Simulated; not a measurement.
SiC₄. Charge 0, multiplicity 1. Geometry r2SCAN-D4/def2-SVP.

```csv
atom,x (Å),y (Å),z (Å)
Si1,1.050,2.121,1.706
C2,0.438,0.877,0.707
C3,-0.025,-0.055,-0.044
C4,-0.497,-1.003,-0.808
C5,-0.966,-1.940,-1.561
```

The structure comes from a short search, and lower isomers may exist.

(1) Estimate the orbital energies around the gap (eV) with LDA (SPW92)/def2-TZVP, PBE-D4/def2-SVP, PBE-D4/def2-TZVPD, BLYP-D4/def2-TZVP, r2SCAN-D4/def2-TZVP.

## Answers

(1) 
```csv
orbital,LDA (SPW92)/def2-TZVP,PBE-D4/def2-SVP,PBE-D4/def2-TZVPD,BLYP-D4/def2-TZVP,r2SCAN-D4/def2-TZVP
HOMO−5,-9.69,-9.46,-9.49,-9.25,-9.80
HOMO−4,-9.69,-9.46,-9.49,-9.25,-9.80
HOMO−3,-8.42,-8.21,-8.33,-8.18,-8.59
HOMO−2,-7.18,-6.95,-6.99,-6.75,-7.15
HOMO−1,-7.18,-6.95,-6.99,-6.75,-7.15
HOMO,-6.70,-6.47,-6.69,-6.56,-7.10
LUMO,-4.84,-4.60,-4.66,-4.45,-4.62
LUMO+1,-4.84,-4.60,-4.66,-4.45,-4.62
LUMO+2,-2.04,-1.70,-1.88,-1.68,-1.63
LUMO+3,-2.04,-1.70,-1.88,-1.68,-1.63
LUMO+4,-0.07,0.76,-0.41,0.14,0.69
LUMO+5,1.61,2.55,-0.13,1.81,2.63
```

Run times: 5 timed runs behind this (inputs of 5 atoms) took 0.25 to 0.9 s of wall time each (median 0.55 s), on 4 threads of Intel Xeon 6975P-C. Of these: PBE-D4/def2-SVP single point, 0.25 s; r2SCAN-D4/def2-TZVP single point, 0.9 s. Each time covers all that its run computed. The hosts were shared, and the program was a development build.
